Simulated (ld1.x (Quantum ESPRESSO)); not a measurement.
## nickel (Ni): PAW pseudisation with LDA (PZ), scalar-relativistic reference atom.

Ni, PAW, made with ld1.x (Quantum ESPRESSO) 7.5 (LDA (PZ), scalar-relativistic). Core [Ar], reference 3d8 4s2 4p0. Waves: 4s (bound): rcut 1.25, rcutus 1.70 bohr; 4s channel at -0.1 Ry: rcut 1.25, rcutus 1.70 bohr; 4p (bound, empty): rcut 2.20, rcutus 3.00 bohr; 4p channel at 1.45 Ry: rcut 2.20, rcutus 3.00 bohr; 3d (bound): rcut 0.80, rcutus 1.00 bohr; 3d channel at 2.6 Ry: rcut 0.80, rcutus 1.00 bohr. Local part: all-electron potential smoothed inside 2.30 bohr (lloc = -2). Core correction: a·sin(br)/r model core inside 0.65 bohr. Augmentation charge: PSQ, inside the norm-conserving radii.

All-electron outer shells of the reference configuration (LDA (PZ), scalar-relativistic, ld1.x):

```
shell  level (eV)  outermost node (bohr)  outermost maximum (bohr)
   3s     -110.50                   0.30                      0.64
   3p      -71.26                   0.27                      0.65
   3d       -9.14                      –                      0.63
   4s       -5.87                   0.92                      2.21
   4p       -1.34                   1.00                      3.14
```

(1) Does the generator finish with these settings?

Answers

(1) No. ld1.x (Quantum ESPRESSO) 7.5 stopped with "new_paw_hamiltonian: negative rho": the pseudo-density turned negative during the self-consistent test, most likely because a state had been found with a wrong node count and its wave set to zero before. Before that it printed "Warning: n=1, l=0 expected 0 nodes, found 1".

Time and hardware: the run behind this lasted 1.3 s of wall time on one thread (processor not recorded).
